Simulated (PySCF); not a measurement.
Bonds (- single, = double, # triple, : aromatic): C1-B2, B2-C3, B2-N4, N4-C5, N4-C6. C1 carries H7, H8, H9; C3 carries H10, H11, H12; C5 carries H13, H14, H15; C6 carries H16, H17, H18.

Geometry: PBE0-D3(BJ)/def2-SVP; GIAO absolute shieldings from PySCF, gas phase, non-relativistic, averaged over equivalent atoms.

At KT3/pcSseg-1 (162 basis functions, 26 s wall time on 1 thread of an Arm Neoverse V1, shared host):
```
                  atoms  σ (ppm)
                  C5/C6    142.6
                  C1/C3    176.4
                     B2     60.4
                     N4    142.7
H13/H14/H15/H16/H17/H18    28.63
   H7/H8/H9/H10/H11/H12    30.91
```

Predict the values at PBE0/pcSseg-1 on the same geometry.

Results:


| atoms | σ at PBE0/pcSseg-1 | change |
| --- | --- | --- |
| C5/C6 | 144.4 | +1.8 |
| C1/C3 | 178.0 | +1.6 |
| B2 | 55.7 | -4.7 |
| N4 | 146.7 | +4.0 |
| H13/H14/H15/H16/H17/H18 | 28.61 | -0.02 |
| H7/H8/H9/H10/H11/H12 | 30.85 | -0.06 |

The largest change is at B2 (boron bonded to 2 C, N). Cost: 162 basis functions, 18 s wall time on 1 thread of an Arm Neoverse V1, shared host.

A carbon bonded to boron is broadened by the quadrupolar boron nucleus and is often missing from a measured spectrum.
